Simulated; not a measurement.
Consider the ligand exchange at the Sc–F bond: `[CH3][Sc]([CH3])[F]` + NH₃ → `[CH3][Sc]([CH3])[NH2]` + H–F.

Isolated molecules relaxed with PBE0-D4/def2-TZVP; ΔE leaves out vibrations. CCSD(T)/CBS is the MP2 limit (def2-TZVPP, def2-QZVPP) plus CCSD(T) − MP2 in def2-TZVPP, frozen cores. This one scheme is used for every species. Functionals use def2-TZVPP. B3LYP here is the variant with VWN-RPA as its local correlation; programs differ in this. HSE06 is defined as in plane-wave codes. For Sc outer-core shells are correlated without core-valence functions, which leaves a few kJ/mol of doubt a bond. Scalar relativity is left out up to krypton. One conformer a species, not always the lowest.

`[CH3][Sc]([CH3])[F]`:

```xyz
10

C     1.456   -1.184   -0.236
Sc   -0.251   -0.260    0.764
C    -1.308    1.337   -0.284
F    -0.733   -0.757    2.475
H     2.389   -1.062    0.330
H     1.623   -0.746   -1.229
H     1.329   -2.265   -0.378
H    -2.398    1.208   -0.285
H    -0.987    1.410   -1.331
H    -1.121    2.319    0.174
```

NH₃:

```xyz
4

N     0.243    0.142    0.002
H    -0.365    0.451   -0.746
H     0.389   -0.852   -0.125
H    -0.267    0.258    0.869
```

`[CH3][Sc]([CH3])[NH2]`:

```xyz
12

C    -1.136   -1.735   -0.181
Sc    0.203   -0.025    0.153
C    -0.243    1.886   -0.835
N     1.793   -0.203    1.315
H    -1.623   -1.685   -1.164
H    -1.946   -1.762    0.562
H    -0.630   -2.707   -0.120
H    -0.395    2.702   -0.114
H     0.570    2.214   -1.498
H    -1.152    1.832   -1.449
H     2.089   -1.039    1.805
H     2.469    0.522    1.526
```

H–F:

```xyz
2

F    -0.120   -0.401   -0.190
H     0.120    0.401    0.190
```

```csv
level,ΔE (kcal/mol),difference from CCSD(T)/CBS
BLYP-D4,31.4,2.0
B97M-V,32.9,3.5
B3LYP-D4,31.5,2.1
ωB97X-V,32.8,3.4
B2PLYP,31.9,2.5
PBE-QIDH,31.0,1.6
HSE06,31.3,1.9
BHLYP,32.8,3.4
RPA@PBE/def2-TZVPP,29.6,0.2
MP2/def2-SVP,34.3,4.9
HF/def2-TZVPP,33.3,3.9
MP2/def2-TZVPP,29.8,0.4
CCSD/def2-TZVPP,30.6,1.2
CCSD(T)/def2-TZVPP,30.2,0.8
SCS-MP2/def2-QZVPP,30.2,0.8
CCSD/CBS(def2),29.8,0.4
CCSD(T)/CBS,29.4,0
```

Largest T1 diagnostic among the species: 0.014.

In def2-TZVPP, CCSD(T) changes the Hartree–Fock value by −3.2 kcal/mol (the triples alone add −0.4 kcal/mol) and MP2 changes it by −3.5 kcal/mol. Leaving LDA and LC-ωPBE aside and taking each functional with its dispersion term where it has one, the values, not all of them listed here, spread over 2.4 kcal/mol, from revPBE-D4 to B97M-V. LDA lies −1.5 kcal/mol from PBE without D4.

CCSD(T)/CBS has its own doubt, a few kJ/mol and more with outer-core shells, so smaller differences from it don't rank the levels.

Wall-clock times of runs on species here (2 to 12 atoms): revPBE-D4/def2-TZVPP single point (4 runs), 0.15 to 2.7 s each; PBE-D4/def2-TZVPP single point (4 runs), 0.2 to 3.3 s each; LC-wPBE/def2-TZVPP single point (3 runs), 0.75 to 3.4 s each; B97M-V/def2-TZVPP single point (4 runs), 0.45 to 13 s each; PBE0-D4/def2-TZVP relaxation (4 runs), 0.76 to 40 s each; CCSD(T)/def2-TZVPP single point (4 runs), 0.25 s to 4.2 min each. They ran on 2 to 4 threads of various AMD EPYC and Arm Neoverse processors (where recorded). Some hosts were shared, and the program was a development build.
